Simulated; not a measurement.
Reaction (formal exchange of groups at the Si–C bond): `[SiH3][CH](S)[GaH2]` + `C=C(N)N` → `NC(N)=C[SiH3]` + `S[CH2][GaH2]`

Calculated with an electronic-structure code (gas phase, PBE0-D4/def2-TZVP geometries, no zero-point term in ΔE). CBS: MP2 limit from def2 TZ/QZ plus the TZ coupled-cluster correction, frozen cores. DFT in def2-TZVPP. B3LYP here is the variant with VWN-RPA as its local correlation; programs differ in this. For Ga outer-core shells are correlated without core-valence functions, which leaves a few kJ/mol of doubt a bond. Scalar relativity is left out up to krypton. One conformer a species, not always the lowest. Close contacts that the SMILES don't draw, and that count in the energies: Ga···S 2.58 Å in `[SiH3][CH](S)[GaH2]`; Ga···S 2.62 Å in `S[CH2][GaH2]`.

```tsv
level	ΔE (kJ/mol)	difference from CCSD(T)/CBS
PBE0-D4	-10.6	-6.7
ωB97M-V	-9.0	-5.1
B2PLYP	-10.6	-6.7
r2SCAN	-12.5	-8.6
PBE0	-12.6	-8.7
B3LYP	-13.6	-9.7
HF/def2-TZVPP	-12.3	-8.4
SCS-MP2/def2-TZVPP	-5.8	-1.9
CCSD/def2-TZVPP	-6.6	-2.7
CCSD(T)/def2-TZVPP	-6.2	-2.3
HF/def2-QZVPP	-12.0	-8.1
MP2/def2-QZVPP	-4.0	-0.1
SCS-MP2/def2-QZVPP	-4.7	-0.8
HF/CBS(def2)	-12.0	-8.1
MP2/CBS(def2)	-3.1	0.8
CCSD/CBS(def2)	-4.3	-0.4
CCSD(T)/CBS	-3.9	0
```

Largest T1 diagnostic among the species: 0.013.

The D4 term adds +3.9 kJ/mol with B3LYP and +2.0 kJ/mol with PBE0; it sums over pairs of atoms, weighted by their polarisabilities, and B3LYP, whose exchange is more repulsive, gets the larger term. In def2-TZVPP, CCSD(T) changes the Hartree–Fock value by +6.0 kJ/mol (the triples alone add +0.4 kJ/mol) and MP2 changes it by +6.9 kJ/mol.

CCSD(T)/CBS has its own doubt, a few kJ/mol and more with outer-core shells, so smaller differences from it don't rank the levels.

Wall-clock times of runs on species here (8 to 13 atoms): PBE0-D4/def2-TZVPP single point (4 runs), 1.9 to 3.3 s each; B97M-V/def2-TZVPP single point (3 runs), 3.8 to 11 s each; wB97M-V/def2-TZVPP single point (4 runs), 7 to 14 s each; PBE0-D4/def2-TZVP relaxation (4 runs), 16 to 41 s each; CCSD(T)/def2-TZVPP single point (4 runs), 31 s to 4.1 min each; PBE0-D4/def2-TZVP vibrational analysis (3 runs), 92 s to 1.7 min each. They ran on 2 to 4 threads of various Arm Neoverse and Intel Xeon processors. The hosts were shared with other jobs. The program was a development build.
